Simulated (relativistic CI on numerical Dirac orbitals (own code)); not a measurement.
## Electric-dipole transitions in Th84+

Computed by Dirac-Coulomb-Breit CI, orbitals from a KLI potential per configuration, a model potential for QED, unscaled Slater integrals (own radial code, finite nucleus).

CI space (outside the closed core 1s2): 2s²2p², 2s2p³, 2p⁴, 2s²2p3s, 2p³3s, 2s²2p3p, 2p³3p, 2s²2p3d, 2p³3d, 2s2p²3s, 2s2p²3p, 2s2p²3d, 2s²2p4s, 2s²2p4p, 2s²2p4d, 2s²2p4f, 2s²3s², 2s²3s3p, 2s²3s3d, 2s²2p5s, 2s²3p², 2s²2p5p, 2s2p²4s, 2s²2p5d, 2s²2p5f, 2s²2p5g, 2s²3p3d, 2s2p²4p, 2s2p²4d, 2s2p²4f, 2s2p3s², 2s²3d², 2s2p3s3p, 2s2p3s3d, 2s2p3p², 2s2p3p3d. Levels of other configurations are missing.

```tsv
λ vac (Å)	Lower	Upper	A (s⁻¹)	log gf	S velocity/length
0.6838	2s²2p² ¹D2 [3]	2s²2p3d ³F°3 [70]	3.53e+15	0.24	1.00
0.6845	2s2p³ ¹D°2 [12]	2s2p²3d ³F3 [219]	3.48e+15	0.23	1.00
0.6850	2s2p³ ³D°3 [9]	2s2p²3d ³F4 [209]	3.56e+15	0.35	1.00
0.6859	2s²2p² ³P0 [1]	2s²2p3d ³D°1 [32]	4.73e+15	0.00	1.00
0.6862	2s2p³ ³P°2 [4]	2s2p²3d ³P1 [96]	4.34e+15	-0.04	0.99
0.6866	2s2p³ ³P°2 [4]	2s2p²3d ³D2 [93]	3.93e+15	0.14	0.99
0.6870	2s2p³ ¹P°1 [5]	2s2p²3d ³D1 [103]	4.13e+15	-0.06	0.99
0.6870	2s2p³ ¹P°1 [5]	2s2p²3d ³F2 [102]	4.59e+15	0.21	1.00
0.6870	2s2p³ ³P°2 [4]	2s2p²3d ³D3 [92]	3.75e+15	0.27	1.00
0.6882	2p⁴ ³P2 [14]	2p³3d ³D°2 [253]	4.35e+15	0.19	0.99
0.6884	2p⁴ ³P2 [14]	2p³3d ³F°3 [252]	4.01e+15	0.30	1.00
0.8368	2s2p³ ³P°2 [16]	2s2p²3d ³D3 [237]	2.75e+15	0.31	1.00
0.8391	2s²2p² ³P2 [6]	2s²2p3d ³D°3 [84]	5.22e+15	0.59	1.00
0.8402	2s²2p² ³P2 [6]	2s²2p3d ¹D°2 [82]	2.42e+15	0.11	1.00
0.8414	2s²2p² ³P1 [2]	2s²2p3d ³P°2 [33]	2.89e+15	0.19	1.00
0.8416	2s2p³ ¹P°1 [17]	2s2p²3d ³P2 [241]	4.52e+15	0.38	0.99
0.8419	2s2p³ ⁵S°2 [8]	2s2p²3d ³F3 [107]	4.55e+15	0.53	1.00
0.8420	2s²2p² ¹D2 [3]	2s²2p3d ³F°3 [34]	3.46e+15	0.41	1.00
0.8422	2s2p³ ⁵S°2 [8]	2s2p²3d ³P2 [106]	2.31e+15	0.09	0.99
0.8423	2s2p³ ³D°3 [9]	2s2p²3d ³F4 [111]	4.40e+15	0.62	1.00
0.8425	2s2p³ ³D°3 [9]	2s2p²3d ³D3 [110]	2.65e+15	0.29	0.99
0.8427	2s2p³ ³P°2 [16]	2s2p²3d ³P2 [228]	4.50e+15	0.38	0.99
0.8428	2p⁴ ¹D2 [19]	2p³3d ³F°3 [276]	2.54e+15	0.28	1.00
0.8430	2s²2p² ¹S0 [7]	2s²2p3d ¹P°1 [88]	3.41e+15	0.04	1.00
0.8431	2s2p³ ³P°2 [4]	2s2p²3d ³D3 [39]	3.46e+15	0.41	1.00
0.8435	2s2p³ ³S°1 [11]	2s2p²3d ³P2 [117]	4.44e+15	0.37	1.00
0.8436	2s2p³ ³P°2 [16]	2s2p²3d ³D3 [226]	3.16e+15	0.37	1.00
0.8438	2s2p³ ¹D°2 [12]	2s2p²3d ¹F3 [118]	4.79e+15	0.55	1.00
0.8455	2p⁴ ¹D2 [19]	2p³3d ¹D°2 [270]	4.57e+15	0.39	0.99
0.8457	2p⁴ ¹D2 [19]	2p³3d ¹F°3 [269]	4.15e+15	0.49	1.00
0.8457	2p⁴ ³P1 [18]	2p³3d ³D°2 [265]	4.26e+15	0.36	0.99
0.8459	2p⁴ ³P2 [14]	2p³3d ³D°3 [135]	5.60e+15	0.62	1.00
0.8486	2s2p³ ¹P°1 [5]	2s2p²3d ³D2 [40]	3.10e+15	0.22	1.00
2.4163	2s²2p3d ³F°2 [31]	2s²2p4f ³G3 [147]	7.29e+14	0.65	1.00
2.4186	2s²2p3d ³F°3 [70]	2s²2p4f ³G4 [300]	7.01e+14	0.74	1.00
2.4243	2s2p²3d ³D2 [38]	2s2p²4f ³F°3 [157]	7.20e+14	0.65	1.00
2.4294	2s²2p3d ³D°1 [32]	2s²2p4f ³F2 [148]	6.53e+14	0.46	1.00
2.5113	2s²2p3d ³F°4 [79]	2s²2p4f ³G5 [304]	6.38e+14	0.82	1.00
2.5147	2s2p²3d ³G5 [108]	2s2p²4f ³H°6 [359]	7.27e+14	0.95	1.00
2.5241	2s²2p3d ³P°2 [33]	2s²2p4f ³D3 [150]	6.48e+14	0.64	1.00
2.5277	2s²2p3d ³F°3 [34]	2s²2p4f ³G4 [149]	7.39e+14	0.80	1.00
2.5284	2s2p²3d ³D3 [39]	2s2p²4f ³F°4 [159]	7.35e+14	0.80	1.00
2.5383	2s2p²3d ³D2 [40]	2s2p²4f ³F°3 [160]	6.95e+14	0.67	1.00
2.9991	2s²2p² ¹D2 [3]	2s2p³ ¹D°2 [12]	1.33e+14	-0.05	1.02
5.5474	2s²2p4f ³G4 [149]	2s²2p5g ³H°5 [201]	2.21e+14	1.05	1.00
```

Terms are leading LS components. Brackets give the number of a level in order of energy, since labels repeat. The list gives strong lines, with weight on those to low levels, among the lowest 400 of 791 levels, so that lines to higher ones, which can be the strongest, are missing. Levels whose partners in the same complex of configurations lie outside the list can be far off, and so can their lines. Rates are taken at the computed energies, electric ones in the length gauge. A velocity-to-length ratio far from 1 marks an uncertain rate.

At this charge energies of transitions that change n are usually good to better than 1 %, and those within a shell (Δn = 0) to a few per cent.

LS names give the leading component of a level, which can be under half, so a name can repeat, a term be missing and a line seem to break the LS rules.

Run time: the calculation behind this needed 4 s of wall time on one thread (processor not recorded).
